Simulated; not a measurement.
Consider the substitution at a C–C bond: `CC1C=CCS1(=O)=O` + `[SH][Al]([Cl])[Cl]` → `C[S][Al]([Cl])[Cl]` + `O=S1(=O)CC=CC1`.

Isolated molecules relaxed with PBE0-D4/def2-TZVP; ΔE leaves out vibrations. CCSD(T)/CBS adds triple-zeta CCSD(T) − MP2 to the extrapolated MP2 energy (def2 sets, frozen cores). Functionals use def2-TZVPP. Each species was taken in one conformer, which may not be the lowest.

CCSD(T)/CBS gives +28.6 kJ/mol.

(1) Another level gave +28.9 kJ/mol. Which?
A. BHLYP/def2-TZVPP
B. PBE-QIDH/def2-TZVPP
C. BLYP/def2-TZVPP
D. RPA@PBE/def2-TZVPP

Largest T1 diagnostic among the species: 0.015.

Answers

(1) B. PBE-QIDH 28.9, BHLYP 24.9, RPA@PBE/def2-TZVPP 33.2, BLYP 18.9 kJ/mol.

Leaving LDA and LC-ωPBE aside and taking each functional with its dispersion term where it has one, the values, not all of them listed here, spread over 5.2 kJ/mol, from PBE-D4 to PBE-QIDH. LDA lies +9.0 kJ/mol from PBE without D4. At CCSD(T), def2-SVP lies +19.8 kJ/mol from the extrapolated value and def2-TZVPP +4.1 kJ/mol.

CCSD(T)/CBS has its own doubt, a few kJ/mol and more with outer-core shells, so smaller differences from it don't rank the levels.

Wall times of runs on species here: PBE0-D4/def2-TZVP vibrational analysis (4 runs), 32 s to 5.3 min each. They ran on 2 to 4 threads of various AMD EPYC and Arm Neoverse processors, plus one NVIDIA H100 GPU for 2 of the runs. Shared hosts and GPUs; development build.
